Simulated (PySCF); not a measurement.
Al(Me)(Et)(Vi), SMILES C=[CH][Al]([CH3])[CH2]C (GFN2-xTB optimised geometry):

```
17

Al    -0.195     0.678     0.000
C     -1.230     2.380     0.000
H     -2.195     2.273     0.508
H     -1.456     2.734    -1.012
H     -0.697     3.199     0.498
C      1.816     0.678     0.000
C      2.439     0.303     1.357
H      2.193     1.673    -0.286
H      2.221    -0.009    -0.759
H      2.105    -0.683     1.677
H      2.144     1.017     2.126
H      3.529     0.292     1.305
C     -1.131    -1.075     0.032
C     -0.450    -2.220    -0.006
H     -2.221    -1.155     0.074
H     -0.916    -3.199     0.005
H      0.632    -2.226    -0.050
```

Method: B3LYP/def2-SVP (PySCF 2.14.0).

**Question.** What are the frontier orbital energies and the dipole moment?

**Answer.** HOMO-2 -7.51 eV, HOMO-1 -7.34 eV, HOMO -6.93 eV, LUMO -1.22 eV, LUMO+1 0.56 eV; dipole moment 0.10 D.

On the same geometry PBE/def2-SVP (PySCF) gives HOMO-2 -6.67 eV, HOMO-1 -6.25 eV, HOMO -5.88 eV, LUMO -1.87 eV, LUMO+1 0.00 eV; dipole moment 0.08 D.

Meta-Löwdin charges at B3LYP/def2-SVP: Al1 0.80, C2 -0.59, H3 0.10, H4 0.11, H5 0.10, C6 -0.45, C7 -0.26, H8 0.09, H9 0.09, H10 0.09, H11 0.08, H12 0.09, C13 -0.36, C14 -0.17, H15 0.09, H16 0.09, H17 0.09.
